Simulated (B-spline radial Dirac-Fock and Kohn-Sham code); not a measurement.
Form factor and incoherent scattering function of Eu¹⁴⁺

System: the Eu¹⁴⁺ ion, 1s2 2s2 2p6 3s2 3p6 3d10 4s2 4p6 4d10 4f2 5s1.

Method: Dirac-Fock densities. Computed with a B-spline atomic structure program. f₀ is the Fourier transform of the spherical electron density, S the Waller-Hartree incoherent function, and s = sin θ/λ. The electron scattering factor follows from the Mott-Bethe formula f_e = 0.023934 Å⁻¹·(Z − f₀)/s².

```
s (Å⁻¹)      f₀       S  f_e (Å)
      0  49.000   0.000        –
   0.09  48.346   0.624   43.301
   0.11  48.029   0.918   29.613
   0.13  47.654   1.258   21.733
   0.16  46.990   1.843   14.968
   0.19  46.214   2.501   11.129
   0.23  45.025   3.460    8.133
   0.28  43.337   4.737    6.003
   0.34  41.100   6.314    4.534
   0.41  38.332   8.151    3.512
    0.5  34.750  10.452    2.705
    0.6  30.995  12.886    2.128
   0.73  26.756  15.814    1.628
   0.88  22.918  18.877    1.239
   1.06  19.648  22.198    0.923
   1.28  17.000  25.711    0.672
   1.55  14.691  29.107    0.481
   1.87  12.317  32.086    0.347
   2.26   9.707  34.817    0.250
   2.73   7.355  37.355    0.179
    3.3   5.729  39.707    0.126
   3.99   4.755  41.829    0.088
   4.82   3.966  43.673    0.061
```

f₀ starts at the number of electrons, 49, and has fallen to half at s ≈ 0.82 Å⁻¹. The sum of ⟨r²⟩ over the electrons is 11.11 bohr². For an ion f_e diverges as s goes to zero, because of the net charge.
